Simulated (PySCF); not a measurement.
PySCF input for Si(OMe)(NH2) (CH₅NOSi), SMILES N[Si]OC (connectivity only; charge and spin as stated), neutral, multiplicity 1, ωB97X/def2-TZVP. Geometry optimised at B3LYP-D3(BJ)/def2-SVP. One conformer was computed; it need not be the lowest.

```python
import numpy as np
from pyscf import gto, scf, dft, lo
from pyscf.data import radii
from pyscf.prop.polarizability import rks as pol

mol = gto.M(
    atom='''
    Si    0.70732818   -0.82463930    0.00000000
    O     0.63474323    0.85411841   -0.00000000
    C    -0.46622214    1.72743471    0.00000000
    H    -1.10310311    1.58935761   -0.89441572
    H    -0.10424168    2.76794542   -0.00000000
    H    -1.10310312    1.58935761    0.89441572
    N    -0.97565894   -1.24865822   -0.00000000
    H    -1.78613668   -0.63289640   -0.00000000
    H    -1.25701042   -2.22576206    0.00000001
    ''',
    basis='def2-TZVP',
    charge=0,
    spin=0,
    symmetry=True,
    max_memory=1600,
    verbose=4,
)
mf = dft.RKS(mol, xc='wb97x').density_fit(auxbasis='def2-universal-jkfit')
mf.grids.level = 3
mf.conv_tol = 1e-10
mf.max_cycle = 100
mf.kernel()
mf.analyze()

# [left out here: the lines that compute and print the populations, bond orders and multipoles]
```

Output:

```
PySCF version 2.14.0

[INPUT] verbose = 4
[INPUT] num. atoms = 9
[INPUT] num. electrons = 40
[INPUT] charge = 0
[INPUT] spin (= nelec alpha-beta = 2S) = 0
[INPUT] symmetry True subgroup None
[INPUT] Mole.unit = angstrom
[INPUT] Symbol           X                Y                Z      unit          X                Y                Z       unit  Magmom
[INPUT]  1 Si     0.707328180000  -0.824639300000   0.000000000000 AA    1.336656540387  -1.558342428553   0.000000000000 Bohr   0.0
[INPUT]  2 O      0.634743230000   0.854118410000   0.000000000000 AA    1.199490864122   1.614049872849   0.000000000000 Bohr   0.0
[INPUT]  3 C     -0.466222140000   1.727434710000   0.000000000000 AA   -0.881032157809   3.264378499967   0.000000000000 Bohr   0.0
[INPUT]  4 H     -1.103103110000   1.589357610000  -0.894415720000 AA   -2.084562765056   3.003450596893  -1.690200752306 Bohr   0.0
[INPUT]  5 H     -0.104241680000   2.767945420000   0.000000000000 AA   -0.196988225965   5.230658771544   0.000000000000 Bohr   0.0
[INPUT]  6 H     -1.103103120000   1.589357610000   0.894415720000 AA   -2.084562783953   3.003450596893   1.690200752306 Bohr   0.0
[INPUT]  7 N     -0.975658940000  -1.248658220000   0.000000000000 AA   -1.843728187583  -2.359622058987   0.000000000000 Bohr   0.0
[INPUT]  8 H     -1.786136680000  -0.632896400000   0.000000000000 AA   -3.375309146240  -1.196000861223   0.000000000000 Bohr   0.0
[INPUT]  9 H     -1.257010420000  -2.225762060000   0.000000010000 AA   -2.375405429525  -4.206080711848   0.000000018897 Bohr   0.0

nuclear repulsion = 162.526896888271
point group symmetry = Cs
symmetry origin: [-3.30702075e-09 -9.44863032e-10  4.72431531e-10]
symmetry axis x: [ 1.00000000e+00 -2.52207246e-09 -9.03578385e-10]
symmetry axis y: [-2.52207246e-09 -1.00000000e+00  3.67026973e-10]
symmetry axis z: [9.03578386e-10 3.67026828e-10 1.00000000e+00]
num. orbitals of irrep A' = 109
num. orbitals of irrep A" = 51
number of shells = 66
number of NR pGTOs = 241
number of NR cGTOs = 160
basis = def2-TZVP
ecp = {}


[settings echo left out]
init E= -460.786966773121
HOMO (A') = -0.273882635869732  LUMO (A") = -0.0399881520094656  gap/eV = 6.36459
cycle= 1 E= -460.54540330809  delta_E= 0.242  |g|= 0.727  |ddm|= 2.12
HOMO (A") = -0.259188105684412  LUMO (A") = 0.0663701274827435  gap/eV = 8.85889
cycle= 2 E= -460.519501105466  delta_E= 0.0259  |g|= 0.865  |ddm|= 0.762
HOMO (A') = -0.334934889842728  LUMO (A") = 0.0472804670669316  gap/eV = 10.40061
cycle= 3 E= -460.645818451508  delta_E= -0.126  |g|= 0.0637  |ddm|= 0.404
HOMO (A') = -0.33737191226998  LUMO (A") = 0.0470718298477539  gap/eV = 10.46125
cycle= 4 E= -460.646517159182  delta_E= -0.000699  |g|= 0.0385  |ddm|= 0.0596
HOMO (A') = -0.336374749807774  LUMO (A") = 0.0485622809362445  gap/eV = 10.47467
cycle= 5 E= -460.646834368831  delta_E= -0.000317  |g|= 0.00752  |ddm|= 0.0293
HOMO (A') = -0.33612665195929  LUMO (A") = 0.0487175803801083  gap/eV = 10.47214
cycle= 6 E= -460.646853172641  delta_E= -1.88e-05  |g|= 0.00183  |ddm|= 0.0112
HOMO (A') = -0.336219823606093  LUMO (A") = 0.048647777871321  gap/eV = 10.47278
cycle= 7 E= -460.646854689957  delta_E= -1.52e-06  |g|= 0.00065  |ddm|= 0.00439
HOMO (A') = -0.336206748397693  LUMO (A") = 0.0486525223472158  gap/eV = 10.47255
cycle= 8 E= -460.646854911628  delta_E= -2.22e-07  |g|= 0.000162  |ddm|= 0.00184
HOMO (A') = -0.336190439464104  LUMO (A") = 0.0486645339992995  gap/eV = 10.47244
cycle= 9 E= -460.646854936901  delta_E= -2.53e-08  |g|= 3.13e-05  |ddm|= 0.000939
HOMO (A') = -0.336193944381669  LUMO (A") = 0.0486613587354343  gap/eV = 10.47245
cycle= 10 E= -460.646854937767  delta_E= -8.66e-10  |g|= 6.7e-06  |ddm|= 0.000198
HOMO (A') = -0.336192837975062  LUMO (A") = 0.0486620201212427  gap/eV = 10.47243
cycle= 11 E= -460.6468549378  delta_E= -3.32e-11  |g|= 2.31e-06  |ddm|= 3.42e-05
HOMO (A') = -0.336193022746798  LUMO (A") = 0.0486619280449734  gap/eV = 10.47244
Extra cycle  E= -460.646854937802  delta_E= -2.27e-12  |g|= 1.95e-06  |ddm|= 5.84e-06
converged SCF energy = -460.646854937802
**** SCF Summaries ****
Total Energy =                        -460.646854937802004
Nuclear Repulsion Energy =             162.526896888270699
One-electron Energy =                 -957.059131279408689
Two-electron Energy =                  333.885379453335929
Two-electron Coulomb Energy =          377.578981797876622
DFT Exchange-Correlation Energy =      -43.693602344540714
HOMO-LUMO gap [eV] =                    10.472436627702994
Wave-function symmetry = A'
occupancy for each irrep:     A'   A"
                              16    4
**** MO energy ****
MO #1 (A' #1), energy= -66.1249927512237 occ= 2
MO #2 (A' #2), energy= -19.1914460549598 occ= 2
MO #3 (A' #3), energy= -14.3838463619519 occ= 2
MO #4 (A' #4), energy= -10.3074746115742 occ= 2
MO #5 (A' #5), energy= -5.37878115964421 occ= 2
MO #6 (A" #1), energy= -3.73753982967059 occ= 2
MO #7 (A' #6), energy= -3.73462507075445 occ= 2
[...]
MO #149 (A" #49), energy= 6.17080706583525 occ= 0
MO #150 (A' #101), energy= 6.56498012664717 occ= 0
MO #151 (A" #50), energy= 6.61266187903735 occ= 0
MO #152 (A' #102), energy= 6.65209904061474 occ= 0
MO #153 (A' #103), energy= 6.77811707462502 occ= 0
MO #154 (A" #51), energy= 6.87488440166253 occ= 0
MO #155 (A' #104), energy= 7.08598095561343 occ= 0
MO #156 (A' #105), energy= 7.24479269237682 occ= 0
MO #157 (A' #106), energy= 11.1143889963965 occ= 0
MO #158 (A' #107), energy= 22.3829703533777 occ= 0
MO #159 (A' #108), energy= 31.7230418266395 occ= 0
MO #160 (A' #109), energy= 43.7994772591299 occ= 0
 ** Mulliken pop on meta-lowdin orthogonal AOs  **
 ** Mulliken pop  **
pop of  0 Si 1s           1.99999
pop of  0 Si 2s           1.99970
pop of  0 Si 3s           1.59134
pop of  0 Si 4s           0.00934
pop of  0 Si 5s           0.00041
pop of  0 Si 2px          1.99987
pop of  0 Si 2py          1.99986
pop of  0 Si 2pz          1.99982
pop of  0 Si 3px          0.79519
pop of  0 Si 3py          0.52942
pop of  0 Si 3pz          0.37914
pop of  0 Si 4px          0.00435
pop of  0 Si 4py          0.00849
pop of  0 Si 4pz          0.00083
pop of  0 Si 5px          0.00131
pop of  0 Si 5py          0.00194
pop of  0 Si 5pz          0.00030
pop of  0 Si 6px          0.00018
pop of  0 Si 6py          0.00017
pop of  0 Si 6pz          0.00003
pop of  0 Si 3dxy         0.00803
pop of  0 Si 3dyz         0.01439
pop of  0 Si 3dz^2        0.01178
pop of  0 Si 3dxz         0.01531
pop of  0 Si 3dx2-y2      0.00827
pop of  0 Si 4dxy         0.00148
pop of  0 Si 4dyz         0.00041
pop of  0 Si 4dz^2        0.00022
pop of  0 Si 4dxz         0.00001
pop of  0 Si 4dx2-y2      0.00270
pop of  0 Si 4f-3         0.00023
pop of  0 Si 4f-2         0.00008
pop of  0 Si 4f-1         0.00008
pop of  0 Si 4f+0         0.00046
pop of  0 Si 4f+1         0.00025
pop of  0 Si 4f+2         0.00045
pop of  0 Si 4f+3         0.00025
pop of  1 O 1s            1.99996
pop of  1 O 2s            1.60264
pop of  1 O 3s            0.00243
pop of  1 O 4s            0.00097
pop of  1 O 5s            0.00009
pop of  1 O 2px           1.61623
pop of  1 O 2py           1.53801
pop of  1 O 2pz           1.80340
pop of  1 O 3px           0.00398
pop of  1 O 3py           0.00345
pop of  1 O 3pz           0.00590
pop of  1 O 4px           0.00033
pop of  1 O 4py           0.00150
pop of  1 O 4pz           0.00043
pop of  1 O 3dxy          0.00220
pop of  1 O 3dyz          0.00091
pop of  1 O 3dz^2         0.00189
pop of  1 O 3dxz          0.00079
pop of  1 O 3dx2-y2       0.00270
pop of  1 O 4dxy          0.00013
pop of  1 O 4dyz          0.00022
pop of  1 O 4dz^2         0.00027
pop of  1 O 4dxz          0.00006
pop of  1 O 4dx2-y2       0.00039
pop of  1 O 4f-3          0.00039
pop of  1 O 4f-2          0.00007
pop of  1 O 4f-1          0.00021
pop of  1 O 4f+0          0.00015
pop of  1 O 4f+1          0.00011
pop of  1 O 4f+2          0.00006
pop of  1 O 4f+3          0.00019
pop of  2 C 1s            1.99991
pop of  2 C 2s            1.00638
pop of  2 C 3s            0.00298
pop of  2 C 4s            0.00116
pop of  2 C 5s            0.00010
pop of  2 C 2px           0.92741
pop of  2 C 2py           1.01419
pop of  2 C 2pz           1.12872
pop of  2 C 3px           0.00545
pop of  2 C 3py           0.00290
pop of  2 C 3pz           0.00361
pop of  2 C 4px           0.00028
pop of  2 C 4py           0.00061
pop of  2 C 4pz           0.00013
pop of  2 C 3dxy          0.00215
pop of  2 C 3dyz          0.00153
pop of  2 C 3dz^2         0.00130
pop of  2 C 3dxz          0.00280
pop of  2 C 3dx2-y2       0.00300
pop of  2 C 4dxy          0.00015
pop of  2 C 4dyz          0.00008
pop of  2 C 4dz^2         0.00014
pop of  2 C 4dxz          0.00012
pop of  2 C 4dx2-y2       0.00019
pop of  2 C 4f-3          0.00039
pop of  2 C 4f-2          0.00001
pop of  2 C 4f-1          0.00014
pop of  2 C 4f+0          0.00002
pop of  2 C 4f+1          0.00117
pop of  2 C 4f+2          0.00004
pop of  2 C 4f+3          0.00037
pop of  3 H 1s            0.89665
pop of  3 H 2s            0.00418
pop of  3 H 3s            0.00230
pop of  3 H 2px           0.00034
pop of  3 H 2py           0.00014
pop of  3 H 2pz           0.00080
pop of  4 H 1s            0.87106
pop of  4 H 2s            0.00510
pop of  4 H 3s            0.00246
pop of  4 H 2px           0.00025
pop of  4 H 2py           0.00077
pop of  4 H 2pz           0.00006
pop of  5 H 1s            0.89665
pop of  5 H 2s            0.00418
pop of  5 H 3s            0.00230
pop of  5 H 2px           0.00034
pop of  5 H 2py           0.00014
pop of  5 H 2pz           0.00080
pop of  6 N 1s            1.99993
pop of  6 N 2s            1.32619
pop of  6 N 3s            0.00151
pop of  6 N 4s            0.00242
pop of  6 N 5s            0.00018
pop of  6 N 2px           1.35601
pop of  6 N 2py           1.25098
pop of  6 N 2pz           1.71608
pop of  6 N 3px           0.00148
pop of  6 N 3py           0.00080
pop of  6 N 3pz           0.02565
pop of  6 N 4px           0.00158
pop of  6 N 4py           0.00042
pop of  6 N 4pz           0.00069
pop of  6 N 3dxy          0.00099
pop of  6 N 3dyz          0.00003
pop of  6 N 3dz^2         0.00277
pop of  6 N 3dxz          0.00012
pop of  6 N 3dx2-y2       0.00145
pop of  6 N 4dxy          0.00022
pop of  6 N 4dyz          0.00002
pop of  6 N 4dz^2         0.00032
pop of  6 N 4dxz          0.00006
pop of  6 N 4dx2-y2       0.00024
pop of  6 N 4f-3          0.00054
pop of  6 N 4f-2          0.00000
pop of  6 N 4f-1          0.00036
pop of  6 N 4f+0          0.00039
pop of  6 N 4f+1          0.00048
pop of  6 N 4f+2          0.00003
pop of  6 N 4f+3          0.00042
pop of  7 H 1s            0.76323
pop of  7 H 2s            0.00521
pop of  7 H 3s            0.00375
pop of  7 H 2px           0.00059
pop of  7 H 2py           0.00034
pop of  7 H 2pz           0.00135
pop of  8 H 1s            0.74979
pop of  8 H 2s            0.00537
pop of  8 H 3s            0.00380
pop of  8 H 2px           0.00015
pop of  8 H 2py           0.00064
pop of  8 H 2pz           0.00139
 [note: PySCF takes these on meta-Lowdin orbitals]
 ** Mulliken atomic charges  **
charge of    0Si =      0.61395
charge of    1O =     -0.59005
charge of    2C =     -0.10741
charge of    3H =      0.09559
charge of    4H =      0.12030
charge of    5H =      0.09559
charge of    6N =     -0.69237
charge of    7H =      0.22552
charge of    8H =      0.23887
Dipole moment(X, Y, Z, Debye): -2.85706,  0.12519,  0.00000
Mulliken charges [ 0.3275 -0.3488 -0.207   0.1123  0.1267  0.1123 -0.5945  0.2327  0.2388] spin [0. 0. 0. 0. 0. 0. 0. 0. 0.]
lowdin charges [ 0.0567  0.0127 -0.3848  0.1003  0.1104  0.1003 -0.2861  0.1416  0.1491] spin [0. 0. 0. 0. 0. 0. 0. 0. 0.]
meta_lowdin charges [ 0.6139 -0.59   -0.1074  0.0956  0.1203  0.0956 -0.6924  0.2255  0.2389] spin [0. 0. 0. 0. 0. 0. 0. 0. 0.]
IAO charges [ 0.7072 -0.6222 -0.1897  0.1213  0.1502  0.1213 -0.8171  0.2569  0.2722] spin [0. 0. 0. 0. 0. 0. 0. 0. 0.]
bond order Si1-O2: Mayer 1.077, Wiberg (Lowdin) 1.671
bond order Si1-C3: Mayer 0.049, Wiberg (Lowdin) 0.205
bond order O2-C3: Mayer 0.942, Wiberg (Lowdin) 1.537
bond order C3-H4: Mayer 0.971, Wiberg (Lowdin) 0.940
bond order C3-H5: Mayer 0.975, Wiberg (Lowdin) 0.940
bond order C3-H6: Mayer 0.971, Wiberg (Lowdin) 0.940
bond order Si1-N7: Mayer 1.106, Wiberg (Lowdin) 1.742
bond order Si1-H8: Mayer 0.035, Wiberg (Lowdin) 0.105
bond order N7-H8: Mayer 0.914, Wiberg (Lowdin) 0.956
bond order Si1-H9: Mayer 0.021, Wiberg (Lowdin) 0.114
bond order N7-H9: Mayer 0.923, Wiberg (Lowdin) 0.956
dipole / D [-2.8571  0.1252  0.    ] traceless quadrupole (Buckingham) / D A [[-1.5214  1.9755 -0.    ]
 [ 1.9755  3.3029 -0.    ]
 [-0.     -0.     -1.7815]]
ESP charges [-0.0441 -0.1245 -0.2397  0.1315  0.0988  0.1315 -0.4221  0.2051  0.2636]
Isotropic polarizability 52.3099506664
Polarizability anisotropy 13.0176991561
```

Self-consistency was reached.
